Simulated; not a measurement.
Reactions of `CB(C)CCl`.

Program: an electronic-structure code. Geometries: PBE0-D4/def2-TZVP. ΔE: electronic, gas phase. CBS: MP2 limit from def2 TZ/QZ plus the TZ coupled-cluster correction, frozen cores. This one scheme is used for every species, atoms too. No spin–orbit coupling; open shells (•) take unrestricted orbitals. Spin–orbit coupling would lower the free atoms: a little for B, C, Cl. Each species was taken in one conformer, which may not be the lowest.

Problem. Order these by ΔE at CCSD(T)/CBS, lowest first. (Estimate.)
A. `CB(C)CCl` → `CC(C)BCl`
B. `CB(C)CCl` + H₂O → `CB(C)O` + `CCl`
C. `CB(C)CCl` + `BO[SiH2]B` → `BB(C)CCl` + `BO[SiH2]C`
D. `CB(C)CCl` + H–F → `CB(C)F` + `CCl`
E. `CB(C)CCl` + `NCSS` → `CB(N)CCl` + `CCSS`
F. `CB(C)CCl` + `O=CO` → `CB(C)OC=O` + `CCl`
G. `CB(C)CCl` → `CB(C)Cl` + `[CH2]` (triplet)
H. `CB(C)CCl` → B• + 3 C• + Cl• + 8 H•

Solution. E (-36.0 kcal/mol), D (-34.0 kcal/mol), B (-31.3 kcal/mol), F (-24.6 kcal/mol), A (-14.0 kcal/mol), C (-3.6 kcal/mol), G (+74.9 kcal/mol), H (+1177.5 kcal/mol).

Largest T1 diagnostic: 0.016, for `O=CO`.

Wall times of runs on species here: PBE0-D4/def2-TZVP vibrational analysis (15 runs), 0.8 s to 3.7 min each. They ran on 2 to 4 threads of various AMD EPYC, Arm Neoverse and Intel Xeon processors (where recorded). Some shared hosts; development build.
